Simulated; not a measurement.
Species: Ru. Configuration: [Kr] 4d7 5s1. Calculated with a radial shooting solver on a logarithmic mesh with Libxc functionals: Dirac Kohn-Sham, PBE, spin-unpolarised, spherical densities, point nucleus; open shells fill j = l - 1/2 first.

Radial electron density D(r) = 4 pi r^2 rho(r):

```
   r/bohr * D(r) (the largest magnitude, 68, reaches the edge; | marks zero)
 0.005342 |            *
 0.007239 |                   *
  0.00989 |                           *
  0.01351 |                                    *
  0.01831 |                                           *
  0.02502 |                                             *
   0.0339 |                                         *
  0.04632 |                                      *
  0.06277 |                                          *
  0.08576 |                                                    *
   0.1172 |                                                      *
   0.1588 |                                          *
   0.2169 |                                   *
    0.294 |                                          *
   0.4016 |                                    *
   0.5443 |                 *
   0.7436 |          *
    1.016 |          *
    1.377 |       *
    1.881 |  *
    2.549 |*
    3.483 |*
     4.72 *
    6.448 *
    8.809 *
    11.94 *
```

D(r) has 4 maxima, at r = 0.0235, 0.104, 0.318, 0.953 bohr, and minima at 0.0471, 0.205, 0.750 bohr, inside which lie 2.05, 11.09, 29.12 electrons.

Cost: the run behind this took 0.16 s (wall time) on one thread of AMD EPYC 7R43. The host was shared with other jobs, which can slow a run.
